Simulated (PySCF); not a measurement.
# Vertical ionisation of several complexes

Computed with PySCF 2.14.0, PBE0, def2-SVP on the ligands and scalar-relativistic core potentials on the metal (def2; Stuttgart 1997 for actinides; CRENBL for Ra), no spin-orbit coupling, vacuum. One electron is taken off at the relaxed geometry; the lower of the one or two spin states computed is given. Charges are Mulliken's.

```tsv
compound	state	point group	M–first ligand (Å)	ionisation energy (eV)	−ε(HOMO) (eV)	state after	change of charge on M (e)	spin on M after (e)
[HfF2]2+	singlet	C2v	1.798	28.03	25.14	doublet	0.36	-0.17
[Hg(H2O)2]2+	singlet	D2d	2.047	24.33	21.86	doublet	0.25	0.02
[PbI2]2+	singlet	D∞h	2.642	20.08	18.18	doublet	0.14	-0.13
[Ra(NH3)3]2+	singlet	C3h	2.912	18.76	16.88	doublet	0.13	0.00
[Ce(SH)2]2+	singlet	C2	2.448	19.89	18.03	doublet	0.18	0.81
```

What follows for compound [Hf(CN)2]2+, state singlet, point group C2v, M–first ligand (Å) 2.051?

ionisation energy (eV): 22.67, −ε(HOMO) (eV): 20.59, state after: doublet, change of charge on M (e): 0.27, spin on M after (e): -0.25.

One start shape was tried for each compound. Distances are means of the shortest metal–ligand contacts. Open shells may have lower solutions than those found. Unstable modes were found for [Ra(NH3)3]2+.

Time and hardware: 18 timed runs behind this (inputs of 3 to 13 atoms) needed 0.7 to 57 s of wall time each (median 9.4 s), on 2 threads of various AMD EPYC, Arm Neoverse and Intel Xeon processors. The hosts were shared with other jobs, which can slow a run.
